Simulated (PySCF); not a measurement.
A series of related molecules.

All values: B3LYP/def2-SVPD (PySCF) at PBE0-D3(BJ)/def2-SVP geometries, gas phase, one conformer each. Core orbitals are frozen in the response; Δα² is half the sum of the squared differences of the principal polarisabilities. The calculation is non-relativistic, for bromine too.

Question: Rank by polarisability anisotropy Δα, lowest first.
A. Cu(NCMe)(OH), `CC#[N]->[Cu][OH]`
B. Cu(NCMe)(SMe), `CC#[N]->[Cu][S]C`
C. Cu(NCMe)(CF3), `CC#[N]->[Cu][C](F)(F)F`
D. Cu(NCMe)Cl, `CC#[N]->[Cu][Cl]`
E. Cu(NCMe)(OMe), `CC#[N]->[Cu][O]C`

Answer: C (7.31 Å³), A (8.35 Å³), D (9.54 Å³), E (10.80 Å³), B (12.13 Å³).

Question: Rank by HOMO energy, lowest first.
A. Cu(NCMe)Cl (`CC#[N]->[Cu][Cl]`)
B. Cu(NCMe)(OH) (`CC#[N]->[Cu][OH]`)
C. Cu(NCMe)(OMe) (`CC#[N]->[Cu][O]C`)
D. Cu(NCMe)(SMe) (`CC#[N]->[Cu][S]C`)
E. Cu(NCMe)(CF3) (`CC#[N]->[Cu][C](F)(F)F`)

Answer: A (-6.46 eV), E (-6.16 eV), B (-5.66 eV), C (-5.16 eV), D (-4.80 eV).

All values together:

| SMILES | change | formula | μ (D) | HOMO (eV) | LUMO (eV) | α (Å³) | Δα (Å³) | electrons | α per electron (Å³) | ΔSCF removal energy (eV) |
| --- | --- | --- | --- | --- | --- | --- | --- | --- | --- | --- |
| CC#[N]->[Cu][Cl] | parent | C2H3ClCuN | 11.29 | -6.46 | -1.30 | 10.90 | 9.54 | 68 | 0.160 | – |
| CC#[N]->[Cu][S]C | anion: Cl to SMe | C3H6CuNS | 10.36 | -4.80 | -1.20 | 15.10 | 12.13 | 76 | 0.199 | 6.97 |
| CC#[N]->[Cu][OH] | anion: Cl to OH | C2H4CuNO | 9.56 | -5.66 | -1.03 | 9.71 | 8.35 | 60 | 0.162 | 8.00 |
| CC#[N]->[Cu][C](F)(F)F | anion: Cl to CF3 | C3H3CuF3N | 12.25 | -6.16 | -1.47 | 10.81 | 7.31 | 84 | 0.129 | – |
| CC#[N]->[Cu][O]C | anion: Cl to OMe | C3H6CuNO | 9.78 | -5.16 | -1.08 | 12.00 | 10.80 | 68 | 0.176 | – |
| CC#[N]->[Cu][Br] | anion: Cl to Br | C2H3BrCuN | 11.31 | -6.19 | -1.31 | 12.41 | 10.70 | 86 | 0.144 | – |

A dash marks a removal energy that wasn't run or isn't settled.

Q: Give the shifts from the parent, `CC#[N]->[Cu][Cl]`.

A: 
```
                SMILES  change in μ (D)  change in HOMO (eV)  change in LUMO (eV)  change in mean α (Å³)
      CC#[N]->[Cu][S]C            -0.93                +1.66                +0.10                  +4.20
      CC#[N]->[Cu][OH]            -1.73                +0.80                +0.27                  -1.19
CC#[N]->[Cu][C](F)(F)F            +0.96                +0.30                -0.17                  -0.09
      CC#[N]->[Cu][O]C            -1.51                +1.30                +0.22                  +1.10
      CC#[N]->[Cu][Br]            +0.02                +0.27                -0.01                  +1.51
```

Q: How closely does the mean polarisability follow the number of electrons in this set?

A: The correlation coefficient is 0.40; α per electron runs from 0.129 to 0.199 Å³.

Cost: 6 timed runs behind this (TDDFT B3LYP/def2-SVPD; inputs of 8 to 12 atoms) took 25 s to 2.8 min of wall time each (median 54 s), on one thread of various Arm Neoverse processors. The hosts were shared with other jobs.
